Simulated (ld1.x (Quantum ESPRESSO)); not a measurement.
# Pseudopotential generation for Au (Z = 79): TM, PBEsol, scalar-relativistic.

- Element: gold
- Generator: ld1.x (Quantum ESPRESSO) 7.5
- Type: norm-conserving Troullier–Martins (Kleinman–Bylander form)
- Functional: PBEsol
- Relativity: scalar-relativistic
- Frozen core: [Kr] 4d10
- Valence charge: 33
- Reference configuration: 4f14 5s2 5p6 5d10 6s1 6p0
- Partial waves: 5p (bound): rc 0.40 bohr; 5d (bound): rc 1.70 bohr; 4f (bound): rc 0.60 bohr; 5s (bound): rc 1.10 bohr
- Local potential: the s channel
- Core correction: a·sin(br)/r model core inside 0.20 bohr

Occupied shells without a wave of their own: 6s. They enter only through the test configuration that unscreens the potential, and ld1.x also counts them in the model core charge.

Problem. Does the generator finish with these settings?

Solution. No. ld1.x (Quantum ESPRESSO) 7.5 stopped with "run_pseudo: Errors in PS-KS equation": the pseudo-atom solver did not find the valence states with the expected number of nodes, which is the usual sign of a ghost state. The 5p radius of 0.40 bohr lies inside the outermost node of the all-electron wave at 0.52 bohr. Before that it printed "Warning: n=2, l=1 expected 0 nodes, found 1".

Time and hardware: the run behind this lasted 1.1 s of wall time on one thread (processor not recorded).
